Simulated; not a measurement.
The numbers below are computed, except where a source is named.
The calcium ion Ca3+, configuration [Ne] 3s2 3p(up 3, down 2) (the NIST ground configuration). Code: a radial shooting solver on a logarithmic mesh with Libxc functionals. Model: non-relativistic Kohn-Sham, BLYP, spin-polarised, spherical densities, point nucleus.

Normalised radial functions P(r) = r R(r), r in bohr:

```
   r/bohr * 3s down (the largest magnitude, 1.01, reaches the edge; | marks zero)
  0.00282                             |*
 0.004009                             | *
 0.005701                             |  *
 0.008106                             |  *
  0.01153                             |    *
  0.01639                             |     *
   0.0233                             |      *
  0.03314                             |       *
  0.04712                             |       *
    0.067                             |     *
  0.09526                             |*
   0.1355                       *     |
   0.1926                *            |
   0.2739               *             |
   0.3894                       *     |
   0.5537                             |         *
   0.7873                             |                        *
    1.119                             |                          *
    1.605                             |                *
    2.282                             |     *
    3.244                             |*
```

3s down: eigenvalue -77.843 eV, 2 radial nodes at r = 0.102, 0.452 bohr, <r> = 1.13 bohr, 90 % of the charge inside 1.69 bohr.

Timing: the calculation behind this needed 0.11 s of wall time on one thread of AMD EPYC 7R43. The host was shared with other jobs, which can slow a run.
